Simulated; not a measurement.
`SB[CH2][GaH2]` + `CCO` → `CCOBS` + `[CH3][GaH2]`  (ligand exchange at a B–C bond)

Gas-phase electronic energies from the program, PBE0-D4/def2-TZVP geometries. CCSD(T)/CBS is the MP2 limit (def2-TZVPP, def2-QZVPP) plus CCSD(T) − MP2 in def2-TZVPP, frozen cores. DFT in def2-TZVPP. B3LYP here is the variant with VWN-RPA as its local correlation; programs differ in this. For Ga outer-core shells are correlated without core-valence functions, which leaves a few kJ/mol of doubt a bond. Scalar relativity is left out up to krypton. One conformer a species, not always the lowest. Close contacts that the SMILES don't draw, and that count in the energies: Ga···S 2.64 Å in `SB[CH2][GaH2]`.

CCSD(T)/CBS gives -87.6 kJ/mol.

**Question.** Another level gave -84.8 kJ/mol. Which?
A. HF/def2-TZVPP
B. PBE/def2-TZVPP
C. B3LYP-D4/def2-TZVPP
D. SCS-MP2/def2-TZVPP

**Answer.** B. PBE -84.8, SCS-MP2/def2-TZVPP -96.2, B3LYP-D4 -101.4, HF/def2-TZVPP -134.6 kJ/mol.

Largest T1 diagnostic among the species: 0.014.

The D4 term adds +8.8 kJ/mol with B3LYP and +4.1 kJ/mol with PBE0; it sums over pairs of atoms, weighted by their polarisabilities, and B3LYP, whose exchange is more repulsive, gets the larger term. In def2-TZVPP, CCSD(T) changes the Hartree–Fock value by +43.9 kJ/mol (the triples alone add +6.9 kJ/mol) and MP2 changes it by +48.1 kJ/mol.

CCSD(T)/CBS has its own doubt, a few kJ/mol and more with outer-core shells, so smaller differences from it don't rank the levels.

Wall times of runs on species here (7 to 12 atoms): PBE0-D4/def2-TZVPP single point (4 runs), 1.6 to 3.1 s each; MP2/def2-QZVPP single point (4 runs), 9 to 25 s each; PBE0-D4/def2-TZVP relaxation (4 runs), 9.5 to 26 s each; PBE0-D4/def2-TZVP vibrational analysis (3 runs), 51 to 88 s each. They ran on 2 to 4 threads of Arm Neoverse V1 or Intel Xeon Platinum 8488C (where recorded). Some hosts were shared with other jobs. The program was a development build.
